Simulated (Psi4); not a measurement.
Intended: C₂H₃N₃, charge -1, doublet (typed; the unrestricted solution is spin-contaminated), at a GFN2-xTB geometry (a state made from the parent by changing its charge; the spin is typed, not shown lowest) (a gas-phase anion, which may not be bound at this level), CCSD/STO-3G in Psi4.

Psi4 was given this input:
```
memory 2 GB

molecule {
-1 2
C 
N  1 1.327090
C  2 1.358895 1 103.665306
N  3 1.441432 2 110.166446 1 -2.864522
N  1 1.334136 2 117.811898 3 3.439930
H  1 1.083936 2 121.921877 3 -176.993954
H  3 1.083710 2 122.735490 1 -153.853515
H  4 1.033545 5 110.401726 1 125.882949
}

set basis sto-3g
set reference uhf
set docc [19, 1]

energy('ccsd')
print_variables()
```

Output, abridged:

```
   => Loading Basis Set <=

    Name: STO-3G
    Role: ORBITAL
    Keyword: BASIS

Traceback (most recent call last):
  File "psi4", line 375, in <module>
  File "<string>", line 30, in <module>
  File "site-packages/psi4/driver/driver.py", line 533, in energy
  File "site-packages/psi4/driver/procrouting/proc.py", line 871, in select_ccsd
  File "site-packages/psi4/driver/procrouting/proc.py", line 3066, in run_ccenergy
  File "site-packages/psi4/driver/procrouting/proc.py", line 1939, in scf_helper
  File "site-packages/psi4/driver/procrouting/proc.py", line 1442, in scf_wavefunction_factory

RuntimeError:
Fatal Error: Input DOCC array has the wrong dimensions
The most recent 5 function calls were:

psi::PsiException::PsiException(std::__cxx11::basic_string<char, std::char_traits<char>, std::allocator<char> >, char const*, int)

Printing out the relevant lines from the Psithon --> Python processed input file:
    """)
    core.IO.set_default_namespace("")
    core.set_global_option("BASIS", "sto-3g")
    core.set_global_option("REFERENCE", "uhf")
    core.set_global_option("DOCC", [19, 1])
--> energy('ccsd')
    print_variables()

!----------------------------------------------------------------------------------!
!                                                                                  !
! Fatal Error: Input DOCC array has the wrong dimensions                           !
! The most recent 5 function calls were:                                           !
! psi::PsiException::PsiException(std::__cxx11::basic_string<char,                 !
!     std::char_traits<char>, std::allocator<char> >, char const*, int)            !
!                                                                                  !
!----------------------------------------------------------------------------------!
```

### Question
Why isn't this the intended calculation, and what should change?

### Answer
docc doesn't fit the electrons and irreps. The program stops before any SCF cycle: `Fatal Error: Input DOCC array has the wrong dimensions`. Mend: drop docc.
```diff
 set reference uhf
-set docc [19, 1]
```
The mended run converges to -237.84579 Eh.
